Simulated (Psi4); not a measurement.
Here is a job for Psi4.
```
memory 2 GB

molecule {
0 3
  Si   -0.90600000    0.10350000   -0.02030000
  C     0.97630000   -0.11150000    0.02190000
  H    -1.47950000   -0.79850000   -1.02150000
  H    -1.23290000    1.48800000   -0.36840000
  H    -1.46450000   -0.21230000    1.29620000
  H     1.25200000   -1.13100000    0.27800000
  H     1.43280000    0.54590000    0.75700000
  H     1.42180000    0.11590000   -0.94280000
}

set basis 6-31g
set reference uks

energy('tpss')
print_variables()
```

Task: Give the nuclear repulsion energy at the level Psi4 with TPSS/6-31G.

Result: 62.7767 Eh

Task: Give the total energy at the level TPSS/6-31G.

Result: -330.8752 Eh

Task: Give the dipole moment at the level TPSS/6-31G.

Result: 3.29 D

Task: Give the number of basis functions at the level TPSS/6-31G.

Result: 34

Task: Give the <S^2> at the level TPSS/6-31G.

Result: 2.002

The molecule is methylsilane, whose ground state is a closed-shell singlet. The input sets a triplet, so the total energy, dipole moment and <S^2> belong to an excited state at a fixed, unrelaxed geometry, and the SCF isn't shown to have found the lowest triplet.

Task: Roughly what does it cost on one core?

Result: around 26 core-seconds (rough).
